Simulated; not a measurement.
Harmonic frequencies (cm⁻¹) at PBE0-D4/def2-TZVP from the program: 33, 39, 79, 114, 172, 385, 400, 512, 600, 617, 724, 727, 789, 868, 926, 938, 952, 955, 978, 1104, 2177, 2196, 2218, 2219, 2226, 2232, 2248.

Each molecule was computed in one conformer, which needn't be the lowest.

(1) Which molecule is it?
A. `C#C[Si](Cl)Cl`•
B. `CC[Te]`•
C. `O[SiH2]C[SiH2]`•
D. `[SiH3]O[SiH][SiH3]`•

## Answers

(1) D.

Wall-clock times of runs on species here: PBE0-D4/def2-TZVP vibrational analysis (4 runs), 96 s to 2.4 min each. They ran on 4 threads of various AMD EPYC and Arm Neoverse processors (where recorded). Some shared hosts; development build.
